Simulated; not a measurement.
The numbers below are computed, except where a source is named.
Bi+, configuration [Xe] 4f14 5d9.5 6s2 6p2 6d0.5 (fractional occupations, a model configuration).

Level of theory: scalar-relativistic Kohn-Sham, r2SCAN, spin-polarised, spherical densities, finite nucleus; open shells are filled with parallel spins first (spin-orbit coupling, left out, can overturn this in heavy ions); meta-GGA in the generalised Kohn-Sham scheme; Fermi nuclear charge, rms radius 5.5211 fm (a radial shooting solver on a logarithmic mesh with Libxc functionals).

Energy parts (hartree):
part                       energy
total                 -21525.9214
kinetic                24399.3707
electron-nucleus      -53754.6528
Hartree                 8224.0246
exchange-correlation    -394.6638

Orbitals (lengths in bohr, moments of r in powers of bohr; r(90%) holds 90 % of the orbital's charge):
orbital  occ.  eigenvalue (hartree)  r(90%)       <r^4>      <r^2>
1s up       1             -3334.667  0.0290   3.333e-07  0.0003464
1s down     1             -3334.666  0.0290   3.333e-07  0.0003464
2s up       1             -600.7034   0.103  0.00004783   0.005244
2s down     1             -600.7001   0.103  0.00004782   0.005244
2p up       3             -513.9749  0.0989  0.00004003   0.004487
2p down     3             -513.9713  0.0989  0.00004003   0.004487
3s up       1             -145.8209   0.252    0.001707    0.03365
3s down     1             -145.8198   0.252    0.001707    0.03365
3p up       3             -120.9375   0.260    0.001919    0.03498
3p down     3             -120.9359   0.260    0.001918    0.03498
3d up       5             -95.85590   0.244    0.001477    0.02903
3d down     5             -95.85302   0.244    0.001477    0.02903
4s up       1             -34.11077   0.540     0.03694     0.1603
4s down     1             -34.10657   0.540     0.03694     0.1603
4p up       3             -25.92296   0.582     0.04966     0.1837
4p down     3             -25.91917   0.582     0.04965     0.1837
4d up       5             -16.50543   0.628     0.06642     0.2057
4d down     5             -16.50094   0.628     0.06636     0.2056
4f up       7              -6.15537   0.697      0.1042     0.2322
4f down     7              -6.14974   0.697      0.1039     0.2319
5s up       1              -6.38909    1.18      0.8636     0.7763
5s down     1              -6.36814    1.18      0.8634     0.7763
5p up       3              -4.08708    1.36       1.510      1.010
5p down     3              -4.06537    1.36       1.503      1.009
5d up       5              -1.48222    1.83       4.951      1.719
5d down   4.5              -1.45466    1.81       4.688      1.687
6s up       1              -0.95371    3.04       36.45      4.945
6s down     1              -0.87569    2.96       33.35      4.730
6p up       2              -0.52624    3.89       98.23      7.998
6p down     0              -0.42544    3.77       87.55      7.564
6d up     0.5              -0.15093    7.53        1321      28.09

The highest occupied level is 6d up at -4.107 eV. The configuration is held as typed, so some empty levels lie below it. The spin density at the nucleus is -28.98 e/bohr^3 (1s -1.20, 2s -0.64, 3s 0.99, 4s 2.58, 5s -2.64, 6s -28.07). Spin moment in Bohr magnetons: 3.

Time and hardware: the run behind this took 0.25 s (wall time) on one thread (processor not recorded).
